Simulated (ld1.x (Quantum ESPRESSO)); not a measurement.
## PBEsol PAW dataset for Br (Z = 35), scalar-relativistic all-electron reference.

- Element: bromine
- Generator: ld1.x (Quantum ESPRESSO) 7.5
- Type: PAW
- Functional: PBEsol
- Relativity: scalar-relativistic
- Frozen core: [Ne]
- Valence charge: 25
- Reference configuration: 3s2 3p6 3d10 4s2 4p3 (charge +2)
- Partial waves: 3s (bound): rcut 0.75, rcutus 0.80 bohr; 4s (bound): rcut 0.75, rcutus 0.80 bohr; 3p (bound): rc 0.75 bohr; 4p (bound): rc 0.75 bohr; 3d (bound): rcut 1.05, rcutus 1.15 bohr; 3d channel at -1.7 Ry: rcut 1.05, rcutus 1.15 bohr
- Local potential: all-electron potential smoothed inside 0.85 bohr (lloc = -1)
- Core correction: a·sin(br)/r model core inside 0.70 bohr
- Augmentation charge: PSQ, inside the norm-conserving radii

All-electron outer shells of the reference configuration (PBEsol, scalar-relativistic, ld1.x):

```csv
shell,level (eV),outermost node (bohr),outermost maximum (bohr)
2p,-1552.21,–,0.13
3s,-261.76,0.23,0.48
3p,-197.38,0.21,0.48
3d,-90.79,–,0.43
4s,-41.86,0.67,1.39
4p,-28.24,0.70,1.58
```

Task: Is a potential produced?

Result: No. ld1.x (Quantum ESPRESSO) 7.5 stopped with "invmat: error in DGETRF": a PAW channel has rcut = rcutus, so it is not pseudised and its block of the matrix B = ⟨φ|χ⟩ is zero.

Timing: the calculation behind this lasted 0.13 s of wall time on one thread (processor not recorded).
